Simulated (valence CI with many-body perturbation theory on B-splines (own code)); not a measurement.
The numbers below are computed, except where a source is named.
Pa52+: magnetic and hyperfine properties of the levels

Method: configuration interaction combined with many-body perturbation theory (CI+MBPT): three valence electrons over a frozen Dirac-Fock core [Kr], a basis of 7 s, 7 p, 8 d, 6 f, 4 g, 1 h functions for each j, with the one-electron correlation potential Σ1, the two-electron term Σ2, the three-electron term Σ3, Breit, model QED; selected CI, second order for the rest, scaled by the run's own slope (own B-spline code, finite nucleus).

No measured spectrum was set against this ion. As an estimate, large intervals hold to a few tenths of a per cent, small ones and those within an open d or f shell to about a per cent. The list stops below the first excitations out of the core.

A/g_I is the dipole constant over the nuclear g factor μ/I (μ in nuclear magnetons, uniformly magnetised nucleus), B/Q the quadrupole constant per barn. Both hold the static response of the core; the bare values leave it out. Large factors of s and p1/2 electrons are usually good to 5 to 10 %; those of open d and f shells near neutrality can be off by tens of per cent, and small factors of p3/2, d and f electrons come from cancelling terms and can be off by a factor of two or in sign, in half-filled shells by more. B is blank for J = 1/2, where it vanishes, and for nearly pure S terms. Energies count from the lowest level.

Levels are named by their leading jj configuration (3d3/2^4 stands for four electrons in 3d with j = 3/2), which in mixed levels can hold well under half, so a name can repeat and another be missing. Letters in brackets count levels of one name in rising energy.

| Level | E (cm⁻¹) | g | A/g_I (MHz) | A/g_I bare | B/Q (MHz/b) | B/Q bare |
| --- | --- | --- | --- | --- | --- | --- |
| (4d3/2^3) J=3/2 | 0 | 0.746 | 66000 | 64300 | -46200 | -44900 |
| (4d3/2^2 4d5/2) J=5/2 [a] | 411690 | 1.059 | 36600 | 36500 | -24800 | -24100 |
| (4d3/2^2 4d5/2) J=3/2 | 434960 | 1.160 | 28900 | 29300 | -6690 | -6460 |
| (4d3/2^2 4d5/2) J=9/2 | 456460 | 1.028 | 41800 | 41500 | 50100 | 48300 |
| (4d3/2^2 4d5/2) J=7/2 | 457310 | 1.033 | 40500 | 40300 | 20100 | 19300 |
| (4d3/2^2 4d5/2) J=1/2 | 458620 | 1.789 | -33000 | -29300 |  |  |
| (4d3/2^2 4d5/2) J=5/2 [b] | 558180 | 1.214 | 24200 | 24900 | 78300 | 75700 |
| (4d3/2 4d5/2^2) J=7/2 [a] | 860570 | 1.135 | 28300 | 28600 | -8650 | -8460 |
| (4d3/2 4d5/2^2) J=9/2 | 883210 | 1.131 | 30700 | 30900 | 11500 | 10900 |
| (4d3/2 4d5/2^2) J=3/2 [a] | 900530 | 1.101 | 35100 | 35300 | -43000 | -41600 |
| (4d3/2 4d5/2^2) J=1/2 | 913620 | 1.534 | -16500 | -14200 |  |  |
| (4d3/2 4d5/2^2) J=5/2 [a] | 915450 | 1.325 | 7380 | 8640 | 48800 | 47200 |
| (4d3/2 4d5/2^2) J=11/2 | 923410 | 1.084 | 35000 | 35100 | 91500 | 88500 |
| (4d3/2 4d5/2^2) J=5/2 [b] | 957980 | 1.079 | 37900 | 37900 | -17600 | -17000 |
| (4d3/2 4d5/2^2) J=7/2 [b] | 958080 | 1.080 | 36500 | 36500 | 18600 | 18200 |
| (4d3/2 4d5/2^2) J=3/2 [b] | 1043600 | 0.858 | 60500 | 59400 | 60900 | 59000 |
| (4d5/2^3) J=9/2 | 1331700 | 1.173 | 24200 | 24700 | 4180 | 4060 |
| (4d5/2^3) J=3/2 | 1385500 | 1.163 | 24700 | 25100 | 1740 | 1660 |
| (4d5/2^3) J=5/2 | 1428200 | 1.174 | 24200 | 24700 | 3880 | 3760 |

(1) Take the isotope of mass number 231, with I = 3/2, μ = 1.99 μN and Q = -1.72 b. What is the hyperfine structure of (4d3/2^2 4d5/2) J=1/2?

Answers

(1) From the table A = -43700 MHz. Shifts from the centre of gravity in MHz: F = 1: 54600, F = 2: -32800.

The calculation behind this took 29 s on one thread of Intel Xeon at 2.3 GHz. The host was shared with other jobs, which can slow a run.
